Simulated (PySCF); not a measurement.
# How the method moves the HOMO and LUMO of `O=C=C(Cl)/C=C/[SiH3]`

Compound: C4H5ClOSi.
Structure used (PBE0-D3(BJ)/def2-SVP), in Å, numbered top down from 1:
```xyz
12
C4H5ClOSi angstrom
O      3.8903   -0.1836   -1.1521
C      2.9382   -0.2471   -0.4967
C      1.8392   -0.3173    0.2551
Cl     2.0974   -0.7781    1.9109
C      0.5137   -0.0239   -0.2556
C     -0.6249   -0.0651    0.4621
Si    -2.2902    0.3346   -0.2641
H      0.4896    0.2502   -1.3175
H     -0.5455   -0.3438    1.5201
H     -2.1128    0.6840   -1.7083
H     -3.2267   -0.8278   -0.1551
H     -2.9284    1.4896    0.4423
```

Basis pcSseg-1 throughout (PySCF), one geometry. Geometry: PBE0-D3(BJ)/def2-SVP, one conformer, isolated molecule.

Q: How do the orbital energies, the gap and the dipole change with the method?

A: 
```tsv
method	kind	HOMO (eV)	LUMO (eV)	gap (eV)	μ (D)	SCF cycles
BLYP	GGA	-5.43	-3.24	2.18	0.40	17
OPBE	GGA	-5.57	-3.36	2.21	0.53	17
KT3	GGA	-5.61	-3.37	2.25	0.41	18
BP86	GGA	-5.72	-3.55	2.17	0.42	17
LDA	LDA	-5.80	-3.73	2.06	0.34	16
B97-2	global hybrid	-6.43	-2.42	4.02	0.38	15
CAM-B3LYP	range-separated hybrid	-7.84	-1.06	6.78	0.39	14
wB97X-D	range-separated hybrid	-8.41	-0.50	7.91	0.43	16
```

The HOMO spans 2.98 eV, from BLYP down to wB97X-D, and the gap runs from 2.06 eV (LDA) to 7.91 eV (wB97X-D). The dipole ranges from 0.34 D (LDA) to 0.53 D (OPBE). This basis has no diffuse functions.

Time and hardware: 8 timed runs behind this (inputs of 12 atoms) took 11 to 16 s of wall time each (median 15 s), on one thread of Intel Xeon 6975P-C. Among them: B97-2/pcSseg-1 NMR shielding, 11 s; wB97X-D/pcSseg-1 NMR shielding, 14 s; OPBE/pcSseg-1 NMR shielding, 16 s; KT3/pcSseg-1 NMR shielding, 16 s. The times give a sense of scale, and aren't a controlled comparison. The hosts were shared with other jobs.
